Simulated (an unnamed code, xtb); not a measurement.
One start, two levels: C5H4S (intended: SMILES C=C1C=C1C=S), unrefined distance-geometry conformer 5.

```xyz
10

C     -1.8933     0.5336    -0.4269
C     -0.5702     0.4252    -0.3374
C      0.7461     0.9519    -0.6483
C      0.6973    -0.1664     0.0558
C      1.3435    -1.2830     0.7701
S      1.3401    -1.2359     2.3828
H     -2.5291    -0.2710    -0.7680
H     -2.3363     1.4766    -0.1418
H      1.3953     1.6798    -1.0968
H      1.8067    -2.1109     0.2103
```
Charge 0, spin multiplicity 1.

With GFN2-xTB (xtb) the first stationary point (minimum) lies 32.2 kcal/mol below the start; the intended bonds are there; point group Cs.

Question: What does PBE0-D3(BJ)/def2-TZVP, restricted (unnamed code) give from the same start?

Answer: The same connectivity: the first stationary point (minimum) lies 32.6 kcal/mol below the start; the intended bonds are there; point group Cs.
Distances (Å): C1–C2 1.327, C1–H7 1.082, C1–H8 1.082, C2–C3 1.420, C2–C4 1.443, C3–C4 1.326, C3–H9 1.079, C4–C5 1.426, C5–S6 1.621, C5–H10 1.090; angles (°): C2–C1–H7 121.0, C2–C1–H8 120.6, H7–C1–H8 118.3, C1–C2–C3 151.2, C1–C2–C4 153.6, C3–C2–C4 55.2, C2–C3–C4 63.3, C2–C3–H9 149.3, C4–C3–H9 147.4, C2–C4–C3 61.5, C2–C4–C5 150.8, C3–C4–C5 147.7, C4–C5–S6 124.2, C4–C5–H10 115.4 (the first ones only). PBE0-D3(BJ): Another start of this set ends 1.26 kcal/mol lower at this level (same bonds; that end against this one: another conformation or arrangement; Cs). Bonds are judged by distance (1.2 times the sum of covalent radii, 1.32 for bridging hydrogen, 1.5 where pieces are held stiffly; atoms across a flat four-ring of two O, N, S or halogen bridges, and doubly bridged s-block atoms, are not joined).
